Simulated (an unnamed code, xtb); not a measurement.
# Ligand exchange: C2H5F + C2H7AlO → CH3FO + C3H9Al

Species: C2H5F `CCF`, singlet; C2H7AlO `C[CH2][AlH][OH]`, singlet; CH3FO `OCF`, singlet; C3H9Al `C[CH2][AlH][CH3]`, singlet. The partners trade CH3 for OH: C–CH3 and Al–OH bonds give way to C–OH and Al–CH3.

Shapes, held fixed at every level: PBE0-D4/def2-TZVP. Flexible molecules stand in one conformer, not always the lowest. Programs: unnamed code, xtb 6.7.1. The zero-point and thermal change to 298 K, harmonic and unscaled (PBE0-D4/def2-TZVP), is -2.8 kJ/mol.

| level | kind | ΔH(298 K) (kJ/mol) | less CCSD(T)/CBS estimate | core time (sum over the molecules) |
| --- | --- | --- | --- | --- |
| GFN0-xTB | semi-empirical | +10.5 | -151.0 | – |
| HF/def2-SVP | Hartree–Fock | +150.4 | -11.1 | – |
| PBE-D4/def2-TZVPP | GGA | +145.8 | -15.7 | 17 s |
| BHLYP-D4/def2-TZVPP | global hybrid | +160.5 | -1.0 | 19 s |
| r2SCAN0-D4/def2-TZVPP | global hybrid | +155.7 | -5.8 | 29 s |
| wB97M-V/def2-TZVPP | range-separated hybrid | +154.9 | -6.6 | 66 s |
| CCSD(T)/def2-SVP | coupled cluster or CI | +152.6 | -8.9 | 20 s |
| CCSD/def2-SVP | coupled cluster or CI | +153.8 | -7.7 | – |
| CCSD(T)/CBS estimate | coupled cluster or CI | +161.5 | 0.0 | 8.8 min |

The highest level, CCSD(T)/CBS estimate, gives ΔH(298 K) = +161.5 kJ/mol; the levels span +10.5 to +161.5. GFN0-xTB strays far from the other rows. The column of differences is taken from that level and isn't an error. No measured value is set beside it here. The CBS estimate extrapolates MP2 from def2-TZVPP and def2-QZVPP and adds CCSD(T) − MP2 in the triple-zeta set, cores frozen. Core time is wall time times threads, on shared x86 and Arm servers, and rough.

Time and hardware: various AMD EPYC and Intel Xeon processors (where recorded). PBE0-D4/def2-TZVP vibrational analysis in the unnamed code (4 runs, 6 to 13 atoms), 24 s to 2 min each on 2 to 4 threads. Some hosts were shared, so the times are rough. The unnamed code was a development build.
